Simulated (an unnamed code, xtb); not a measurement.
One start relaxed at several levels (xtb for GFN2-xTB, else the unnamed code in def2-TZVP; the unnamed code runs restricted): GeC(CH3)2, start arrangement: linear.

```xyz
10

Ge    -0.2485    -0.5267    -0.5544
C      0.3572     0.7572     0.7971
C     -0.8541    -1.8106    -1.9058
H     -1.0208    -1.2930    -2.8505
H     -0.0945    -2.5801    -2.0428
H     -1.7844    -2.2735    -1.5767
C      0.8269     1.7529     1.8451
H      0.9936     1.2353     2.7898
H      1.7572     2.2159     1.5160
H      0.0673     2.5225     1.9821
```
Charge 0, spin multiplicity 1.

The start has about C3v symmetry, which a relaxation tends to keep; saddle points are then followed down their imaginary modes, and whether a run stops on one can hang on numerical noise. Bonds are judged by distance (1.2 times the sum of covalent radii, 1.32 for bridging hydrogen, 1.5 where pieces are held stiffly; atoms across a flat four-ring of two O, N, S or halogen bridges, and doubly bridged s-block atoms, are not joined).

```
level                                                                      first stationary point  lowering from it (kcal/mol)                                                                                                             final structure  point group  C–C bonds (Å)  C–Ge bonds (Å)   C–H bonds (Å)  lowest mode (cm⁻¹)  rough cost (core-s, shared machine)
-------------------  ----------------------------------------------------------------------------  ---------------------------  --------------------------------------------------------------------------------------------------------------------------  -----------  -------------  --------------  --------------  ------------------  -----------------------------------
GFN2-xTB                                                                                  minimum                          0.0  network as at the start; three-dimensional, 9 bonds (1 C with 2 neighbours, 2 C with 4 neighbours, 1 Ge with 2 neighbours)           Cs          1.455  1.769 to 2.017  1.084 to 1.093                  47                                    -
B3LYP (VWN5)-D3(BJ)  saddle of order 2, 246i, 246i cm⁻¹ (smaller imaginary values count as noise)                         11.1  network as at the start; three-dimensional, 9 bonds (1 C with 2 neighbours, 2 C with 4 neighbours, 1 Ge with 2 neighbours)           Cs          1.454  1.742 to 1.995  1.087 to 1.101                  47                                  500
```

GFN2-xTB: Another start of this set ends 44.9 kcal/mol lower at this level (C[C](C)=[Ge]; C2v).
B3LYP (VWN5)-D3(BJ): Another start of this set ends 36.0 kcal/mol lower at this level (C[C](C)=[Ge]; C2v).
